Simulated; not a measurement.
Reaction (formal exchange of groups at the Si–C bond): `OC#C[SiH3]` + `O=CO[SiH3]` → `O=C([SiH3])O[SiH3]` + `C#CO`

Program: an electronic-structure code. Geometries: PBE0-D4/def2-TZVP. ΔE: electronic, gas phase. CCSD(T)/CBS is the MP2 limit (def2-TZVPP, def2-QZVPP) plus CCSD(T) − MP2 in def2-TZVPP, frozen cores. This one scheme is used for every species. Functionals use def2-TZVPP. One conformer a species, not always the lowest.

`OC#C[SiH3]`:

Cartesian coordinates in Å:
```
O -2.239 0.435 -1.584
C -1.197 0.227 -0.843
C -0.260 -0.023 -0.121
Si 1.149 -0.384 0.953
H -2.095 1.189 -2.168
H 1.700 -1.729 0.651
H 2.210 0.631 0.733
H 0.734 -0.346 2.379
```

`O=CO[SiH3]`:

```xyz
8

O    -0.084   -1.454    1.157
C    -0.989   -0.950    0.557
O    -0.859    0.093   -0.258
Si    0.695    0.748   -0.457
H    -2.034   -1.289    0.610
H     0.463    1.860   -1.404
H     1.204    1.255    0.836
H     1.603   -0.262   -1.042
```

`O=C([SiH3])O[SiH3]`:

Z-matrix (Å, degrees):
```
Si
C 1 1.922
H 1 1.482 2 106.7
H 1 1.482 2 111.2 3 121.0
H 1 1.482 2 106.7 3 -118.0
O 2 1.340 1 116.0 3 -120.8
O 2 1.205 1 122.2 3 59.2
Si 6 1.701 2 117.0 1 180.0
H 8 1.479 6 110.5 2 62.0
H 8 1.480 6 102.6 2 -180.0
H 8 1.479 6 110.5 2 -62.0
```

`C#CO`:

```xyz
5

C     0.660   -0.644    0.623
C     0.021    0.172    0.023
O    -0.634    1.114   -0.591
H     1.224   -1.373    1.152
H    -1.270    0.731   -1.207
```

```
             species  ωB97X-V energy (Eh)
        `OC#C[SiH3]`           -443.22910
        `O=CO[SiH3]`           -480.47126
`O=C([SiH3])O[SiH3]`           -771.12435
              `C#CO`           -152.55370
```

**Question.** Work out ΔE.

**Answer.** ΔE = (-771.12435) + (-152.55370) − (-443.22910) − (-480.47126) = 0.02231 Eh = +14.0 kcal/mol. CCSD(T)/CBS gives +14.1 kcal/mol.

Largest T1 diagnostic among the species: 0.016.

From PBE to PBE0 (25 % exact exchange), in def2-TZVPP and without D4, ΔE moves by +1.0 kcal/mol. The D4 term adds −0.9 kcal/mol with B3LYP and −0.5 kcal/mol with PBE0; it sums over pairs of atoms, weighted by their polarisabilities, and B3LYP, whose exchange is more repulsive, gets the larger term. In def2-TZVPP, CCSD(T) changes the Hartree–Fock value by −2.6 kcal/mol (the triples alone add −0.3 kcal/mol) and MP2 changes it by −1.4 kcal/mol.

B3LYP here is the variant with VWN-RPA as its local correlation; programs differ in this.

Wall-clock times of runs on species here (5 to 11 atoms): PBE0-D4/def2-TZVPP single point (4 runs), 0.45 to 3.4 s each on 2 to 4 threads; wB97X-V/def2-TZVPP single point (4 runs), 1.1 to 8.5 s each on 2 to 4 threads; MP2/def2-QZVPP single point (3 runs), 13 to 26 s each on 2 to 4 threads; CCSD(T)/def2-QZVPP single point, 33 s on 4 threads; CCSD(T)/def2-TZVPP single point (4 runs), 2.7 s to 2.7 min each on 2 to 4 threads; PBE0-D4/def2-TZVP vibrational analysis (3 runs), 10 to 81 s each on 2 to 4 threads. They ran on Arm Neoverse V1 or Arm Neoverse V2 (where recorded). Some hosts were shared, so the times are rough. The program was a development build.
